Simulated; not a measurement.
Tc VIII, 36 electrons, occupied as [Kr].

All-electron calculation, scalar-relativistic Kohn-Sham, LDA (Slater exchange, Perdew-Wang correlation), spin-unpolarised, spherical densities, finite nucleus; Fermi nuclear charge, rms radius 4.4112 fm. Program: a radial shooting solver on a logarithmic mesh with Libxc functionals.

Energy parts (eV):
part                       energy
total                 -116184.506
kinetic                119949.270
electron-nucleus      -276276.802
Hartree                 43419.371
exchange-correlation    -3276.346

Orbitals (lengths in bohr, moments of r in powers of bohr; <r^-3> diverges for s and p1/2; r(90%) holds 90 % of the orbital's charge):
orbital  occ.  eigenvalue (eV)     <r^2>  r(90%)  <r^-3>
1s          2        -20946.96  0.001590  0.0615       -
2s          2        -3082.388   0.02643   0.231       -
2p          6        -2772.065   0.02078   0.212    2765
3s          2        -623.6143    0.1978   0.614       -
3p          6        -521.7430    0.2014   0.628   469.8
3d         10        -356.5932    0.1896   0.634   63.11
4s          2        -172.2427     1.152    1.46       -
4p          6        -142.3706     1.340    1.58   83.56

The highest occupied level is 4p at -142.37 eV. For comparison, the ionisation energy in NIST's Atomic Spectra Database is 150 eV (theoretical). In exact Kohn-Sham theory the highest level is minus the ionisation energy, but local and semilocal functionals leave it too shallow, through self-interaction and a potential that decays too fast; potentials with the right tail come closer. Summed over all electrons, <r^2> = 14.02 bohr^2, which gives a Langevin (diamagnetic) susceptibility term of -11.1 x 10^-6 cm^3/mol. The density falls to 0.001 e/bohr^3 at r = 2.45 bohr.

Timing: the run behind this took 0.08 s of wall time on one thread (processor not recorded).
